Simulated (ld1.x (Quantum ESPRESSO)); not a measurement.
**Varying the TM potential for americium**

Base potential:

```
Element                 : americium
Generator               : ld1.x (Quantum ESPRESSO) 7.5
Type                    : norm-conserving Troullier–Martins (Kleinman–Bylander form)
Functional              : PBE
Relativity              : scalar-relativistic
Frozen core             : [Xe] 4f14 5d10 5f7
Valence charge          : 10
Reference configuration : 6s2 6p6 6d0 7s1 7p0 (charge +1)
Partial waves           : 6s (bound): rc 2.20 bohr; 6p (bound): rc 1.85 bohr; 6d (bound, empty): rc 3.00 bohr
Local potential         : the d channel
Core correction         : a·sin(br)/r model core inside 1.05 bohr
```

Occupied shells without a wave of their own: 7s. They enter only through the test configuration that unscreens the potential, and ld1.x also counts them in the model core charge.

Cutoffs, loose and tight: the cutoffs (Ry, on a coarse ladder) from which the occupation-weighted sum of valence levels, in a spherical-Bessel basis at the reference potential, stays within 10 and 1 mRy of its value at 400 Ry. They do not see the model core or the augmentation charge, which bear on the density cutoff. Test errors are all-electron minus pseudo excitation energies from the reference, over the configurations 6s2 6p6 6d0 7s2 7p0; 6s2 6p6 6d0 7s0 7p0; 6s2 6p6 6d0 7s1.5 7p0; 6s2 6p5 6d0 7s2 7p0; 6s2 6p6 6d0.5 7s1.5 7p0; 6s2 6p6 6d1 7s0 7p0; 6s2 6p6 6d1 7s1 7p0. A dash means not determined; rows that change the core or the reference have their own tests.

With those shells counted twice in exchange and correlation these files are broken, and their errors move erratically; no question is asked of them.

```csv
change,outcome,"cutoff, loose","cutoff, tight",bound ghosts,largest test error (meV)
base,"generated, misses its reference levels by 1.30 eV",45 Ry,70 Ry,none,-1904
wave 6p (bound): rc 1.85 bohr becomes 6p (bound): rc 1.16 bohr,"generated, misses its reference levels by 1.30 eV",230 Ry,over 300 Ry,none,-1897
wave 6p (bound): rc 1.85 bohr becomes 6p (bound): rc 1.40 bohr,"generated, misses its reference levels by 1.30 eV",90 Ry,160 Ry,none,-1903
wave 6p (bound): rc 1.85 bohr becomes 6p (bound): rc 1.54 bohr,"generated, misses its reference levels by 1.30 eV",55 Ry,100 Ry,none,-1904
wave 6p (bound): rc 1.85 bohr becomes 6p (bound): rc 1.70 bohr,"generated, misses its reference levels by 1.30 eV",50 Ry,70 Ry,none,-1904
wave 6p (bound): rc 1.85 bohr becomes 6p (bound): rc 1.94 bohr,"generated, misses its reference levels by 1.30 eV",45 Ry,60 Ry,none,-1903
wave 6p (bound): rc 1.85 bohr becomes 6p (bound): rc 2.04 bohr,"generated, misses its reference levels by 1.30 eV",40 Ry,55 Ry,none,-1902
wave 6p (bound): rc 1.85 bohr becomes 6p (bound): rc 2.30 bohr,"generated, misses its reference levels by 1.30 eV",30 Ry,45 Ry,none,-1900
wave 6p (bound): rc 1.85 bohr becomes 6p (bound): rc 2.42 bohr,"generated, misses its reference levels by 1.30 eV",25 Ry,40 Ry,none,-1898
wave 6p (bound): rc 1.85 bohr becomes 6p (bound): rc 2.62 bohr,"generated, misses its reference levels by 1.30 eV",25 Ry,40 Ry,none,-1897
wave 6p (bound): rc 1.85 bohr becomes 6p (bound): rc 2.78 bohr,"generated, misses its reference levels by 1.30 eV",21 Ry,40 Ry,none,-1896
```

Reading the sweep of the p radius (base included, trends over the rows without a ghost): The loose cutoff falls from 230 Ry at 1.16 to 21 Ry at 2.78 bohr. A larger radius leaves more room for a smooth pseudo-wave, so fewer plane waves are needed; a smaller one forces it to follow the all-electron wave where it bends sharply. The median size of the test errors (rows with all tests solved) stays near 825.2 meV.

Time and hardware: 11 timed runs behind this took 2 to 2.1 s of wall time each (median 2.1 s), on one thread (processor not recorded).
